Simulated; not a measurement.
## Ligand exchange: C2H7FSi + Sc(CH3)2(NH2) → C2H9NSi + Sc(CH3)2F

Species: C2H7FSi `CC[SiH2]F`, singlet; Sc(CH3)2(NH2), singlet; C2H9NSi `CC[SiH2]N`, singlet; Sc(CH3)2F, singlet. The partners trade F for NH2: Si–F and Sc–NH2 bonds give way to Si–NH2 and Sc–F.

Shapes, held fixed at every level: PBE0-D4/def2-TZVP. Flexible molecules stand in one conformer, not always the lowest. Programs: an electronic-structure code. Electronic energies: no zero-point or thermal term.

```tsv
level	kind	ΔE (kJ/mol)	less CCSD(T)/def2-TZVPP
PBE-D4/def2-TZVPP	GGA	-42.3	-6.2
PBE0-D4/def2-TZVPP	global hybrid	-42.5	-6.4
r2SCAN0-D4/def2-TZVPP	global hybrid	-40.1	-4.0
MP2/def2-TZVPP	perturbation theory	-36.7	-0.6
CCSD(T)/def2-SVP	coupled cluster or CI	-52.4	-16.3
CCSD/def2-TZVPP	coupled cluster or CI	-36.0	+0.1
CCSD(T)/def2-TZVPP	coupled cluster or CI	-36.1	0.0
```

The highest level, CCSD(T)/def2-TZVPP, gives ΔE = -36.1 kJ/mol; the levels span -52.4 to -36.0. The column of differences is taken from that level and isn't an error. No measured value is set beside it here. Outer-core shells of Sc are correlated in most correlated rows, in sets that cover them unevenly.

Cost: 22 timed runs behind this (inputs of 10 to 13 atoms) took 2.1 s to 4.2 min of wall time each (median 4.2 s), on 2 to 4 threads of various AMD EPYC and Arm Neoverse processors, plus one NVIDIA H100 GPU for 2 of the runs. The hosts and some GPUs were shared, so the times are rough. The program was a development build.
